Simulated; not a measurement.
Charge is removed step by step from the 7s down level of Db, starting from [Rn] 5f14 6d3 7s(up 1, down 1). Method: scalar-relativistic Kohn-Sham, BLYP, spin-polarised, spherical densities, finite nucleus; open shells are filled with parallel spins first (spin-orbit coupling, left out, can overturn this in heavy ions); Fermi nuclear charge, rms radius 5.96 fm (estimated from 0.836 A^(1/3) + 0.57 fm); computed with a radial shooting solver on a logarithmic mesh with Libxc functionals.

| removed (e) | E - E(0) (eV) | eigenvalue (eV) | E minus straight line (eV) |
|---|---|---|---|
| 0 | 0.000 | -5.577 | 0.000 |
| 0.25 | 1.573 | -7.030 | -0.568 |
| 0.5 | 3.517 | -8.540 | -0.765 |
| 0.75 | 5.845 | -10.100 | -0.578 |
| 1 | 8.564 | -11.628 | 0.000 |

Removing the whole electron costs 8.564 eV by Delta-SCF, against 5.577 eV from minus the eigenvalue at the starting occupation. Slater's transition state (half an electron removed) gives 8.540 eV. Integrating minus the eigenvalue over the occupation (Janak's theorem) gives 8.567 eV. In this scalar-relativistic scheme the density is built from large components alone, so the theorem holds only approximately. The mean slope of the eigenvalue, de/dn, is 6.05 eV per electron.

Cost: 5 timed runs behind this needed 0.35 to 0.37 s of wall time each (median 0.36 s), on one thread (processor not recorded).
